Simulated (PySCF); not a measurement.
Intended: Cl$_{2}$Pb, charge -1, doublet, at a GFN2-xTB geometry (such geometries of metal compounds can be far from the true shape) (a state made from the parent by changing its charge; the spin is typed, not shown lowest) (core potentials on Pb) (in this run its highest filled SCF level lies above zero, so its values depend strongly on the basis, on diffuse functions most of all), PySCF with M06/def2-SVP.

Here is a job for PySCF.
```python
from pyscf import gto, scf, dft

mol = gto.Mole()
mol.atom = '''
    Pb    0.007043   -0.010256    0.425939
    Cl    1.479003    1.683376   -1.012065
    Cl   -1.512976   -1.633907   -1.042464
'''
mol.basis = 'def2-svp'
mol.ecp = {'Pb': 'def2-svp'}
mol.charge = 0
mol.spin = 1
mol.verbose = 4
mol.build()

mf = dft.UKS(mol)
mf.xc = 'm06'
mf.kernel()
```

The log (banner, timings and long lists left out):

```
Traceback (most recent call last):
  File "input.py", line 14, in <module>
  File "site-packages/pyscf/gto/mole.py", line 2604, in build
  File "site-packages/pyscf/gto/mole.py", line 2392, in nelec
RuntimeError: Electron number 56 and spin 1 are not consistent
Note mol.spin = 2S = Nalpha - Nbeta, not 2S+1
```

**Question.** What went wrong, and how is it mended?

**Answer.** The charge was typed as 0. The program stops before any SCF cycle: `RuntimeError: Electron number 56 and spin 1 are not consistent`. Mend: charge=-1.
```diff
 mol.ecp = {'Pb': 'def2-svp'}
-mol.charge = 0
+mol.charge = -1
 mol.spin = 1
```
The mended run converges to -1113.14161 Eh.
